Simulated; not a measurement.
**Four-centre ligand exchange**

Start structure (CH8ClNSi, closed shell), relaxed at PBE0-D4/def2-TZVP:

```xyz
12
angstrom
Si -1.3297 0.1603 1.0068
N -0.6545 -0.9903 -0.0406
C 0.1440 -0.6633 -1.2055
H -2.2525 -0.5371 1.9280
H -1.9750 1.2181 0.1987
Cl 0.0355 1.1624 2.2088
H 2.4575 1.5970 0.3312
H 3.0105 1.6597 -0.1672
H -0.4773 -1.9128 0.3256
H 1.2169 -0.6116 -0.9903
H -0.0149 -1.3944 -2.0027
H -0.1606 0.3118 -1.5929
```

The step: CH₆ClNSi ([CH3][NH][SiH2][Cl]) + H₂ → SiH₃Cl ([SiH3][Cl]) + CH₅N ([CH3][NH2]); bonds formed: Si1–H8, N2–H7; bonds broken: Si1–N2, H7–H8. Basis: def2-TZVPP and def2-QZVPP; cores frozen in the correlated methods. Extrapolation: Hartree–Fock as exp(−7.88 √X), correlation as X^−2.97. Energies below are by CCSD(T) at an estimated basis limit (MP2 extrapolated from triple and quadruple zeta, plus CCSD(T) − MP2 in triple zeta).

Q: What are the electronic barrier and the energy of the step, from the start structure to the end structure? (An estimate is asked for; the value comes from the calculation.)

A: Computed: Barrier 51.03 kcal/mol; step energy 3.80 kcal/mol (uphill); reverse barrier, their difference, 47.23 kcal/mol. Barrier and step energy count from the start structure, the reverse barrier from the end structure.

The saddle point: One imaginary mode of 1437i cm⁻¹.
```csv
pair,start (Å),saddle (Å),end (Å)
Si1–H8,4.74,1.83,1.48
N2–H7,4.06,1.25,1.01
Si1–N2,1.70,1.86,2.28
H7–H8,0.75,1.10,2.66
```

Zero-point energy (harmonic, PBE0-D4): ZPE is 53.45 kcal/mol at the start and 55.28 kcal/mol at the saddle, so the barrier goes from 51.03 to 52.86 kcal/mol.

T1 diagnostic: at most 0.011.

Labels in which every atom is bracketed show which atoms are joined, not bond orders.

For scale, one of the runs: CCSD(T)/def2-TZVPP, 258 basis functions (an equivalent command: `dft run in.yaml --threads 4`). The run took 120 s on 4 CPU threads (shared host), with 5.7 GiB of host memory at its peak.
